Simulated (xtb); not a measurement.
Relaxation of H9Si4 (intended: SMILES [SiH3][SiH][SiH2][SiH3]; all coordinates scaled by 0.88). Method: GFN2-xTB (xtb 6.7.1).

```bash
xtb start.xyz --gfn 2 --chrg 0 --uhf 1 --ohess vtight --cycles 600 --iterations 500
```

```xyz
13

Si    -1.350631     1.609519    -1.167724
Si     0.305136     0.451649    -1.217043
Si     1.258635    -0.348694     0.387766
Si     0.180330    -1.741018     1.411511
H     -1.563503     2.213498    -2.287171
H     -1.364303     2.537118    -0.263593
H     -2.390378     0.880092    -0.930855
H      1.153262     0.944449    -2.080426
H      2.373095    -0.874676    -0.025357
H      1.676373     0.548759     1.234075
H      0.658271    -2.042740     2.567350
H     -1.026706    -1.331592     1.615293
H      0.090230    -2.846328     0.756225
```

Output:

```
   -------------------------------------------------
          |                Calculation Setup                |
           -------------------------------------------------

          program call               : xtb start.xyz --gfn 2 --chrg 0 --uhf 1 --ohess vtight --cycles 600 --iterations 500
          coordinate file            : start.xyz


           -------------------------------------------------
          |                 G F N 2 - x T B                 |
           -------------------------------------------------

        Reference                      10.1021/acs.jctc.8b01176
      * Hamiltonian:
        H0-scaling (s, p, d)           1.850000    2.230000    2.230000
        zeta-weighting                 0.500000
      * Dispersion:
        s8                             2.700000
        a1                             0.520000
        a2                             5.000000
        s9                             5.000000
      * Repulsion:
        kExp                           1.500000    1.000000
        rExp                           1.000000
      * Coulomb:
        alpha                          2.000000
        third order                    shell-resolved
        anisotropic                    true
        a3                             3.000000
        a5                             4.000000
        cn-shift                       1.200000
        cn-exp                         4.000000
        max-rad                        5.000000


          ...................................................
          :                      SETUP                      :
          :.................................................:
          :  # basis functions                  49          :
          :  # atomic orbitals                  45          :
          :  # shells                           21          :
          :  # electrons                        25          :
          :  max. iterations                   500          :
          :  Hamiltonian                  GFN2-xTB          :
          :  restarted?                      false          :
          :  GBSA solvation                  false          :
          :  PC potential                    false          :
          :  electronic temp.          300.0000000     K    :
          :  accuracy                    1.0000000          :
          :  -> integral cutoff          0.2500000E+02      :
          :  -> integral neglect         0.1000000E-07      :
          :  -> SCF convergence          0.1000000E-05 Eh   :
          :  -> wf. convergence          0.1000000E-03 e    :
          :  Broyden damping             0.4000000          :
          :  net charge                          0          :
          :  unpaired electrons                  1          :
          ...................................................

 iter      E             dE          RMSdq      gap      omega  full diag
   1    -11.5561817 -0.115562E+02  0.544E+00    3.00       0.0  T
   2    -11.6548401 -0.986585E-01  0.342E+00    2.70       1.0  T
   3    -11.6581028 -0.326269E-02  0.190E+00    2.80       1.0  T
   4    -11.6581355 -0.326630E-04  0.865E-01    2.66       1.0  T
   5    -11.6592067 -0.107126E-02  0.350E-01    2.72       1.0  T
   6    -11.6592047  0.204306E-05  0.171E-01    2.71       1.0  T
   7    -11.6592267 -0.220256E-04  0.692E-02    2.72       1.0  T
   8    -11.6592295 -0.276601E-05  0.421E-02    2.72       1.0  T
   9    -11.6592304 -0.936154E-06  0.279E-02    2.72       1.0  T
  10    -11.6592310 -0.547522E-06  0.161E-02    2.72       1.7  T
  11    -11.6592311 -0.156895E-06  0.750E-03    2.72       3.7  T
  12    -11.6592312 -0.579105E-07  0.214E-03    2.72      13.0  T
  13    -11.6592312 -0.330181E-08  0.693E-04    2.72      40.0  T
  14    -11.6592312 -0.498703E-09  0.270E-04    2.72     102.7  T

   *** convergence criteria satisfied after 14 iterations ***

         #    Occupation            Energy/Eh            Energy/eV
      -------------------------------------------------------------
         1        2.0000           -0.8284517             -22.5433
       ...           ...                  ...                  ...
         7        2.0000           -0.4456270             -12.1261
         8        2.0000           -0.4443192             -12.0905
         9        2.0000           -0.4419069             -12.0249
        10        2.0000           -0.4237088             -11.5297
        11        2.0000           -0.3884638             -10.5706
        12        2.0000           -0.3694416             -10.0530
        13        1.0000           -0.3098657              -8.4319 (HOMO)
        14                         -0.2099492              -5.7130 (LUMO)
        15                         -0.2037920              -5.5455
        16                         -0.1979012              -5.3852
        17                         -0.1805718              -4.9136
        18                         -0.1786688              -4.8618
[...]
                xx          xy          yy          xz          yz          zz
 q only:       -1.505       2.004       0.819      -2.029      -0.028       0.685
  q+dip:       -1.704      -0.225       1.327       0.132       0.873       0.377
   full:       -1.839       0.447       1.018      -0.173       1.588       0.821

           -------------------------------------------------
          |                Geometry Summary                 |
           -------------------------------------------------

      molecular mass/u    :      121.4134616
   center of mass at/Å    :        0.2047660       0.1345611      -0.1250552
  moments of inertia/u·Å² :        0.1365420E+03   0.4625232E+03   0.5585549E+03
rotational constants/cm⁻¹ :        0.1234611E+00   0.3644710E-01   0.3018080E-01

 * 12 selected distances

     #   Z          #   Z                                           value/Å
     1  14 Si       2  14 Si                                      2.2973111
     2  14 Si       3  14 Si                                      2.3048021
     3  14 Si       4  14 Si                                      2.3163509 (max)
     1  14 Si       5   1 H                                       1.4663792
     1  14 Si       6   1 H                                       1.4692894
     1  14 Si       7   1 H                                       1.4677308
     2  14 Si       8   1 H                                       1.4819522
     3  14 Si       9   1 H                                       1.4759602
     3  14 Si      10   1 H                                       1.4732378
     4  14 Si      11   1 H                                       1.4644485 (min)
     4  14 Si      12   1 H                                       1.4664487
     4  14 Si      13   1 H                                       1.4663459

 * 2 distinct bonds (by element types)

   Z      Z             #   av. dist./Å        max./Å        min./Å
   1 H   14 Si          9     1.4701992     1.4819522     1.4644485
  14 Si  14 Si          3     2.3061547     2.3163509     2.2973111

           -------------------------------------------------
          |               Frequency Printout                |
           -------------------------------------------------
 projected vibrational frequencies (cm⁻¹)
eigval :       -0.00    -0.00    -0.00     0.00     0.00     0.00
eigval :       17.89    36.25    43.84    72.05   117.76   296.50
eigval :      325.08   376.59   391.44   420.82   429.08   450.06
eigval :      464.26   524.89   554.58   560.51   649.62   773.66
eigval :      789.47   811.96   816.82   826.47   838.41   844.05
eigval :     2055.47  2117.62  2137.62  2179.53  2202.44  2214.94
eigval :     2222.13  2223.35  2235.17
 reduced masses (amu)
   1: 23.68   2: 25.89   3: 25.84   4: 25.01   5: 25.11   6: 22.98   7: 17.76   8:  4.80
   9:  3.59  10: 20.42  11: 22.92  12:  3.59  13:  5.05  14: 17.79  15:  4.63  16:  7.80
  17:  4.69  18: 15.86  19: 18.30  20: 22.51  21:  4.47  22:  4.71  23:  4.14  24:  3.36
  25:  3.01  26:  1.99  27:  1.95  28:  1.78  29:  2.18  30:  1.79  31:  1.88  32:  1.90
  33:  1.80  34:  2.00  35:  1.89  36:  1.62  37:  1.96  38:  1.90  39:  1.69
 IR intensities (km·mol⁻¹)
   1:  0.04   2:  0.01   3:  0.03   4:  0.02   5:  0.00   6:  0.02   7:  0.06   8:  0.02
   9:  0.12  10:  0.32  11:  3.19  12: 26.55  13: 12.28  14:  3.15  15: 30.89  16: 25.22
  17: 23.40  18:  6.18  19:  1.59  20: 38.65  21:110.31  22:536.80  23:236.32  24:474.53
  25:686.17  26:167.88  27:278.42  28:115.46  29:101.11  30:126.13  31:214.20  32:312.66
  33:223.23  34:327.29  35:252.02  36:260.35  37:508.55  38:363.47  39:246.42
 Raman intensities (Ä⁴*amu⁻¹)
   1:  0.00   2:  0.00   3:  0.00   4:  0.00   5:  0.00   6:  0.00   7:  0.00   8:  0.00
   9:  0.00  10:  0.00  11:  0.00  12:  0.00  13:  0.00  14:  0.00  15:  0.00  16:  0.00
Molecule has no symmetry elements
It seems to be the C1 point group
  17:  0.00  18:  0.00  19:  0.00  20:  0.00  21:  0.00  22:  0.00  23:  0.00  24:  0.00
  25:  0.00  26:  0.00  27:  0.00  28:  0.00  29:  0.00  30:  0.00  31:  0.00  32:  0.00
  33:  0.00  34:  0.00  35:  0.00  36:  0.00  37:  0.00  38:  0.00  39:  0.00
 output can be read by thermo (or use thermo option).
 writing <g98.out> molden fake output.
 recommended (thermochemical) frequency scaling factor: 1.0
           -------------------------------------------------
          |             Thermodynamic Functions             |
           -------------------------------------------------

c1  symmetry found (for desy threshold:  0.10E+00) used in thermo

          ...................................................
          :                      SETUP                      :
          :.................................................:
          :  # frequencies                          33      :
          :  # imaginary freq.                       0      :
          :  linear?                             false      :
          :  only rotor calc.                    false      :
          :  symmetry                               c1      :
          :  rotational number                       1      :
          :  scaling factor                  1.0000000      :
          :  rotor cutoff                   50.0000000 cm⁻¹ :
          :  imag. cutoff                  -20.0000000 cm⁻¹ :
          :.................................................:

    mode    ω/cm⁻¹     T·S(HO)/kcal·mol⁻¹    T·S(FR)/kcal·mol⁻¹   T·S(vib)
   ------------------------------------------------------------------------
       1     17.89    -2.04387 (  1.61%)    -1.36024 ( 98.39%)    -1.37127
       2     36.25    -1.62616 ( 21.65%)    -1.15146 ( 78.35%)    -1.25422
       3     43.84    -1.51389 ( 37.14%)    -1.09521 ( 62.86%)    -1.25073
       4     72.05    -1.22135 ( 81.18%)    -0.94812 ( 18.82%)    -1.16992
       5    117.76    -0.93522 ( 96.85%)    -0.80266 (  3.15%)    -0.93105
       6    296.50    -0.42832 ( 99.92%)    -0.52919 (  0.08%)    -0.42840
   ------------------------------------------------------------------------

   temp. (K)  partition function   enthalpy   heat capacity  entropy
                                   cal/mol     cal/K/mol   cal/K/mol   J/K/mol
 298.15  VIB  0.181E+05             4953.998     27.924     31.530
         ROT  0.454E+06              888.752      2.981     28.865
         INT  0.822E+10             5842.750     30.904     60.395
         TR   0.129E+28             1481.254      4.968     40.278
         TOT                        7324.0041    35.8726   100.6730   421.2157

       T/K    H(0)-H(T)+PV         H(T)/Eh          T*S/Eh         G(T)/Eh
   ------------------------------------------------------------------------
    298.15    0.116715E-01    0.823411E-01    0.478330E-01    0.345081E-01
   ------------------------------------------------------------------------

         :::::::::::::::::::::::::::::::::::::::::::::::::::::
         ::                  THERMODYNAMIC                  ::
         :::::::::::::::::::::::::::::::::::::::::::::::::::::
         :: total free energy         -11.386217938948 Eh   ::
         ::.................................................::
         :: total energy              -11.420726017552 Eh   ::
         :: zero point energy           0.070669510078 Eh   ::
         :: G(RRHO) w/o ZPVE           -0.036161431475 Eh   ::
         :: G(RRHO) contrib.            0.034508078603 Eh   ::
         :::::::::::::::::::::::::::::::::::::::::::::::::::::

optimized geometry written to: xtbopt.xyz


           -------------------------------------------------
          | TOTAL ENERGY              -11.420726017552 Eh   |
          | TOTAL ENTHALPY            -11.338384964048 Eh   |
          | TOTAL FREE ENERGY         -11.386217938948 Eh   |
          | GRADIENT NORM               0.000473913032 Eh/α |
          | HOMO-LUMO GAP               2.135577766680 eV   |
           -------------------------------------------------
```

xtb reports convergence, with a final gradient norm of 0.00047 Eh/bohr and no imaginary frequencies; the relaxed radical keeps the intended bonds.
